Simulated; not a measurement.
Reactions of CdH3NO (`[NH2][Cd][OH]`).

Calculated with an electronic-structure code (gas phase, PBE0-D4/def2-TZVP geometries, no zero-point term in ΔE). CBS: MP2 limit from def2 TZ/QZ plus the TZ coupled-cluster correction, frozen cores. This one scheme is used for every species, atoms too. Functionals use def2-TZVPP. Open shells (•) are unrestricted, without spin–orbit coupling. Spin–orbit coupling would lower the free atoms: a little for O. Elements past krypton have def2 core potentials. For Br, Cd, In, W, Zr outer-core shells are correlated without core-valence functions, so the limit isn't a true one: a few kJ/mol of doubt a bond, and 10 to 20 or more in all where bonds break to atoms. Scalar relativity is left out up to krypton. Each species was taken in one conformer, which may not be the lowest.

| reaction | PBE-D4 (kJ/mol) | MP2/CBS(def2) (kJ/mol) | HF/CBS(def2) (kJ/mol) | CCSD(T)/CBS(def2) (kJ/mol) |
| --- | --- | --- | --- | --- |
| `[NH2][Cd][OH]` → Cd (atom) + 3 H• + N• + O• | 1684 | 1688 | 982 | 1649 |
| `[NH2][Cd][OH]` + CH₃SH → `C[S][Cd][OH]` + NH₃ | -89 | -93 | -99 | -91 |
| `[NH2][Cd][OH]` + H₂O → `[OH][Cd][OH]` + NH₃ | -13 | -8 | -22 | -12 |
| `[NH2][Cd][OH]` + `[NH2][In]([OH])[SH]` → `[OH][Cd][SH]` + `[NH2][In]([NH2])[OH]` | -9 | -17 | -26 | -19 |
| `[NH2][Cd][OH]` + `O[SiH3]` → `[NH2][Cd][O][SiH3]` + H₂O | -18 | -26 | -33 | -27 |
| `[NH2][Cd][OH]` + `C=C[Si](O)([SiH3])[SiH3]` → `[OH][Cd][OH]` + `C=C[Si](N)([SiH3])[SiH3]` | 24 | 26 | 24 | 24 |
| `[NH2][Cd][OH]` + `[F][Zr]([F])([Br])[Br]` → `[NH2][Cd][Br]` + `[OH][Zr]([F])([F])[Br]` | -107 | -114 | -149 | -118 |
| `[NH2][Cd][OH]` + `N[SiH]` → `[NH2][Cd][NH2]` + `O[SiH]` | 9 | 3 | 6 | 5 |
| `[NH2][Cd][OH]` + H–F → `[NH2][Cd][F]` + H₂O | -34 | -26 | -51 | -33 |
| `[NH2][Cd][OH]` + `[CH3][W]([CH3])(=[O])=[O]` → `[CH3][Cd][OH]` + `[CH3][W]([NH2])(=[O])=[O]` | -100 | -102 | -101 | -100 |

Largest T1 diagnostic: 0.023, for `[CH3][W]([CH3])(=[O])=[O]`.

Wall-clock times of runs on species here (2 to 17 atoms): PBE-D4/def2-TZVPP single point (24 runs), 0.2 to 12 s each on 2 to 4 threads, plus one NVIDIA H100 GPU for 2 of the runs; PBE0-D4/def2-TZVP vibrational analysis (23 runs), 0.8 s to 7.2 min each on 2 to 4 threads, plus one NVIDIA H100 GPU for one of the runs. They ran on various AMD EPYC, Arm Neoverse and Intel Xeon processors (where recorded). Some hosts and some GPUs were shared with other jobs. The program was a development build.
